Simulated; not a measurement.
Species: No V. Configuration: [Rn] 5f12. All-electron calculation, scalar-relativistic Kohn-Sham, SCAN, spin-polarised, spherical densities, finite nucleus; open shells are filled with parallel spins first (spin-orbit coupling, left out, can overturn this in heavy ions); meta-GGA in the generalised Kohn-Sham scheme; Fermi nuclear charge, rms radius 5.9 fm (estimated from 0.836 A^(1/3) + 0.57 fm). Program: a radial shooting solver on a logarithmic mesh with Libxc functionals.

Local quantities along the radius. ELF = 1/(1 + alpha^2) is the electron localisation function; alpha = (tau - tau_W)/tau_unif compares the Pauli kinetic energy density with that of the uniform gas (summed over spins). tau is taken from the large components.

r (bohr)    ELF    alpha
0.001216  1.000  0.02215
0.001648  0.999  0.02823
0.002215  0.999  0.03776
0.003002  0.997  0.05471
0.004069  0.992  0.08699
0.005471  0.977   0.1524
0.007414  0.915   0.3057
0.01005   0.696   0.6603
0.01362   0.396    1.236
0.01831   0.357    1.342
0.02481   0.587   0.8396
0.03363   0.748   0.5806
0.04521   0.634   0.7594
0.06128   0.358    1.339
0.08305   0.520   0.9601
0.1117    0.699   0.6557
0.1513    0.406    1.210
0.2051    0.459    1.085
0.2757    0.713   0.6344
0.3737    0.410    1.200
0.5065    0.427    1.158
0.6809    0.637   0.7554
0.9228    0.464    1.075
1.251     0.507   0.9860
1.681     0.514   0.9725
2.279     0.221    1.877
3.088     0.014    8.388
4.152     0.000    92.77

On this mesh the ELF has minima near r = 0.016, 0.061, 0.18, 0.44, 1.1 bohr, which separate the shells, and maxima near 0.034 (0.75), 0.11 (0.70), 0.28 (0.71), 0.68 (0.64), 1.5 (0.54).

Run time: the calculation behind this took 0.32 s (wall time) on one thread (processor not recorded).
